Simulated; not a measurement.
U+, 91 electrons, occupied as [Rn] 5f3 7s2. All-electron calculation, Dirac Kohn-Sham, Wu-Cohen GGA, spin-unpolarised, spherical densities, finite nucleus; open shells fill j = l - 1/2 first; Fermi nuclear charge, rms radius 5.8571 fm. Program: a radial shooting solver on a logarithmic mesh with Libxc functionals.

Normalised radial functions P(r) = r R(r) (large component), r in bohr:

| r | 6p1/2 |
|---|---|
| 0.0006411 | 0.0071 |
| 0.001028 | 0.0108 |
| 0.001648 | 0.0169 |
| 0.002663 | 0.0273 |
| 0.004269 | 0.0444 |
| 0.006845 | 0.0725 |
| 0.01097 | 0.1138 |
| 0.01773 | 0.1600 |
| 0.02843 | 0.1676 |
| 0.04558 | 0.0598 |
| 0.07366 | -0.1672 |
| 0.1181 | -0.2007 |
| 0.1893 | 0.1985 |
| 0.3035 | 0.2300 |
| 0.4905 | -0.4393 |
| 0.7864 | -0.0907 |
| 1.261 | 0.8518 |
| 2.038 | 0.6861 |
| 3.267 | 0.1615 |
| 5.237 | 0.0096 |
| 8.396 | 0.0001 |

6p1/2: eigenvalue -37.182 eV, 4 radial nodes at r = 0.0523, 0.155, 0.360, 0.819 bohr, <r> = 1.65 bohr, 90 % of the charge inside 2.37 bohr.

Time and hardware: the calculation behind this took 0.23 s (wall time) on one thread of Arm Neoverse V2. The host was shared with other jobs.
